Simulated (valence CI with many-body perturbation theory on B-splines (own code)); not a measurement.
# Cm²⁵⁺: one-electron terms

Level of theory: configuration interaction combined with many-body perturbation theory (CI+MBPT): three valence electrons over a frozen Dirac-Fock core [Xe] 4f14, a basis of 9 s, 9 p, 10 d, 8 f, 5 g, 3 h, 1 i functions for each j, with the one-electron correlation potential Σ1 (screened to all orders), the two-electron term Σ2, the three-electron term Σ3, Breit, model QED; selected single and double excitations, second order for the rest (own B-spline code, finite nucleus).

No measured spectrum was set against this ion. As an estimate, terms of the open shell hold to 2 to 4 % of their energy, and close levels can change places. Only levels of the ground parity were solved; by the run's estimate the other parity begins above the list, which can be wrong where configurations are misplaced.

These are the spectroscopic orbitals of the CI (the correlating ones are not listed), shaped by the core and the other valence electrons. h is the expectation value of the core's Dirac-Fock operator, without the valence repulsion; Σ1 is computed up to l = 3 at one energy for each symmetry, that of its lowest orbital but kept below the first core excitation, so for empty shells it is not the orbital's own correlation shift; Breit and QED include the response of the core.

| Orbital | h (hartree) | Σ1 (cm⁻¹) | Breit (cm⁻¹) | QED (cm⁻¹) | ⟨r⟩ (bohr) |
| --- | --- | --- | --- | --- | --- |
| 6s1/2 | -21.368 | -15017 | 3261 | 2774 | 1.031 |
| 7s1/2 | -13.913 | -5803 | 1704 | 1444 | 1.578 |
| 8s1/2 | -9.8126 | -3013 | 987 | 850 | 2.240 |
| 6p1/2 | -20.078 | -13989 | 4969 | 277 | 1.069 |
| 7p1/2 | -13.218 | -5769 | 2663 | 151 | 1.631 |
| 8p1/2 | -9.3939 | -3071 | 1553 | 90.8 | 2.310 |
| 6p3/2 | -18.75 | -10454 | 2301 | 408 | 1.149 |
| 7p3/2 | -12.51 | -4641 | 1276 | 227 | 1.726 |
| 8p3/2 | -8.9688 | -2554 | 894 | 138 | 2.422 |
| 5d3/2 | -27.736 | -19452 | 4037 | -594 | 0.6990 |
| 6d3/2 | -16.715 | -8904 | 1786 | -191 | 1.219 |
| 7d3/2 | -11.381 | -4402 | 992 | -102 | 1.835 |
| 5d5/2 | -27.176 | -18072 | 2222 | -303 | 0.7159 |
| 6d5/2 | -16.461 | -8782 | 1061 | -76.5 | 1.239 |
| 7d5/2 | -11.241 | -4374 | 614 | -39.4 | 1.859 |
| 5f5/2 | -21.826 | -32340 | 440 | -462 | 0.7841 |
| 6f5/2 | -14.029 | -9483 | 318 | -184 | 1.358 |
| 5f7/2 | -21.698 | -28543 | -321 | -361 | 0.7909 |
| 6f7/2 | -13.962 | -9042 | -41.1 | -138 | 1.365 |
| 5g7/2 | -16.902 |  | -460 | -196 | 0.8845 |
| 5g9/2 | -16.895 |  | -675 | -179 | 0.8859 |

Among the shells of the start configuration 5d3, Σ1 is largest in size for 5d3/2, where it is 0.32 % of h.

Lowest root of each symmetry, sizes in configuration state functions:

```csv
J,Parity,Roots,Reference,Variational,Second order,Change by selected CI (cm⁻¹),Change by second order (cm⁻¹)
1/2,even,2,40,3238,9801,-2046,-2
3/2,even,5,71,6360,24278,-2211,-2
5/2,even,5,85,7743,25882,-1456,-1
7/2,even,3,80,7332,24201,-1969,-3
9/2,even,3,68,6635,23559,-2102,-3
11/2,even,1,44,4563,21349,-2210,-4
```

Run time: the run behind this took 70 s on one thread of Arm Neoverse V2. The host was shared with other jobs, which can slow a run.
